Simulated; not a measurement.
Breaking the Al1–H2 bond in AlH6N (SMILES N.[AlH3]) (multiplicity 1 held, fragments rigid). Energies count from the point at 1.597 Å.
Geometry at that point (charge 0, multiplicity 1):
| atom | x (Å) | y (Å) | z (Å) |
|---|---|---|---|
| Al | -0.6463 | -0.1085 | 0.4767 |
| H | 0.0671 | -0.8154 | 1.7178 |
| H | -1.0928 | 1.4142 | 0.6527 |
| H | -1.5252 | -1.0271 | -0.4891 |
| N | 1.0080 | 0.1692 | -0.7435 |
| H | 0.7469 | 0.6228 | -1.6143 |
| H | 1.4448 | -0.7187 | -0.9734 |
| H | 1.7049 | 0.7502 | -0.2863 |

```csv
level,energy at R = 5.109 Å (kJ/mol),cost
R-HF/cc-pV(D+d)Z,613.2,-
U-HF/cc-pV(D+d)Z,299.5,-
R-MP2/cc-pV(D+d)Z,509.5,-
U-MP2/cc-pV(D+d)Z,354.0,-
R-SCS-MP2/cc-pV(D+d)Z,490.1,-
U-SCS-MP2/cc-pV(D+d)Z,365.8,-
R-CCSD/cc-pV(D+d)Z,395.0,-
U-CCSD/cc-pV(D+d)Z,367.9,-
R-CCSD(T)/cc-pV(D+d)Z,311.6,-
U-CCSD(T)/cc-pV(D+d)Z,368.0,-
"CASSCF(2,2)/cc-pV(D+d)Z",333.8,-
"SC-NEVPT2 on CASSCF(2,2)/cc-pV(D+d)Z",353.0,×1
"FIC-NEVPT4(SD) on CASSCF(2,2)/cc-pV(D+d)Z",365.5,×1
"FIC-MRCISD on CASSCF(2,2)/cc-pV(D+d)Z",363.4,-
"FIC-MRCISD+Q on CASSCF(2,2)/cc-pV(D+d)Z",367.8,×1
```

The rows run from 299.5 (U-HF/cc-pV(D+d)Z) to 613.2 kJ/mol (R-HF/cc-pV(D+d)Z). In cc-pV(D+d)Z the value moves U-HF 299.5, U-MP2 354.0, U-CCSD 367.9, U-CCSD(T) 368.0, a shift of 68.5 from U-HF to U-CCSD(T). At this distance restricted coupled cluster breaks down: R-CCSD ends too high (395.0) and R-CCSD(T) too low (311.6), against 368.0 for U-CCSD(T) and 367.8 for FIC-MRCISD+Q, which is a failure of the method on a closed-shell reference and not the bond's true energy.

Restricted levels (R-, RO-) in cc, def2 and unpolarised 6-31G sets keep to the state of the molecule at rest. Unrestricted levels (U-) break spin symmetry where that is lower. Active spaces are followed from a long bond inwards. Levels need not reach the same state.

Correlated levels freeze the cores.

Doubts at one or more of the structures used: a restricted determinant that unrestricted orbitals would lower (R-HF/cc-pV(D+d)Z, R-MP2/cc-pV(D+d)Z, R-SCS-MP2/cc-pV(D+d)Z, R-CCSD/cc-pV(D+d)Z, R-CCSD(T)/cc-pV(D+d)Z); a spin-contaminated determinant (U-HF/cc-pV(D+d)Z, U-MP2/cc-pV(D+d)Z, U-SCS-MP2/cc-pV(D+d)Z, U-CCSD/cc-pV(D+d)Z, U-CCSD(T)/cc-pV(D+d)Z); other coupled-cluster roots lie near (R-CCSD/cc-pV(D+d)Z, R-CCSD(T)/cc-pV(D+d)Z); T1 above 0.05 (R-CCSD/cc-pV(D+d)Z, R-CCSD(T)/cc-pV(D+d)Z).

The values were computed with an electronic-structure code (Gaussian basis) for Hartree–Fock, density functionals and correlated methods.

Costs are rough ratios of core time to FIC-NEVPT4(SD) on CASSCF(2,2)/cc-pV(D+d)Z (about 1.7 s over the structures, on one shared machine); a dash marks a level with no comparable run of its own.

The program is an electronic-structure code.
